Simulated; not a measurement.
H3Ge, charge +1, singlet, geometry from GFN2-xTB (a state made from the parent by changing its charge).

The input:
Input:
```yaml
crystal:
  periodic: [false, false, false]
  atoms:
    - {symbol: Ge, position_ang: [0.00000000, -0.00000000, 0.00000000]}
    - {symbol: H, position_ang: [-0.88971183, -1.24841201, 0.02427913]}
    - {symbol: H, position_ang: [-0.63613082, 1.39498595, 0.00780546]}
    - {symbol: H, position_ang: [1.52584266, -0.14657395, -0.03208459]}
basis:
  gaussian:
    orbitals: def2-TZVPD
hamiltonian:
  xc: hf
total_charge: 1
```

Task: Give the number of basis functions at the level HF/def2-TZVPD run with an electronic-structure code.

Result: 81

Task: What is the computed total energy (HF/def2-TZVPD)?

Result: -2076.7959 Eh
